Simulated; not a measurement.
Consider the hydrogenolysis of a C–C bond: `FCCC[SiH3]` + H₂ → `CCF` + `C[SiH3]`.

Gas-phase electronic energies from the program, PBE0-D4/def2-TZVP geometries. CBS: MP2 limit from def2 TZ/QZ plus the TZ coupled-cluster correction, frozen cores. This one scheme is used for every species. DFT in def2-TZVPP. One conformer a species, not always the lowest.

```tsv
level	ΔE (kJ/mol)
PBE	-76.4
PBE0	-78.6
```

Question: What does CCSD(T)/CBS give? (Estimate.)

Answer: The calculation gave: -69.0 kJ/mol. The listed levels differ from it by -7.4, -9.6 kJ/mol.

Largest T1 diagnostic among the species: 0.010.

In def2-TZVPP, CCSD(T) changes the Hartree–Fock value by +24.6 kJ/mol (the triples alone add +4.7 kJ/mol) and MP2 changes it by +28.2 kJ/mol. The D4 term adds +11.8 kJ/mol with B3LYP and +6.7 kJ/mol with PBE0; it sums over pairs of atoms, weighted by their polarisabilities, and B3LYP, whose exchange is more repulsive, gets the larger term.

B3LYP here is the variant with VWN-RPA as its local correlation; programs differ in this.

CCSD(T)/CBS has its own doubt, a few kJ/mol and more with outer-core shells, so smaller differences from it don't rank the levels.

Wall times of runs on species here (2 to 14 atoms): PBE0-D4/def2-TZVPP single point (4 runs), 0.05 to 3.4 s each; PBE0-D4/def2-TZVP vibrational analysis (3 runs), 0.15 to 30 s each. They ran on 2 to 4 threads of Arm Neoverse V2 (where recorded). Some hosts were shared, and the program was a development build.
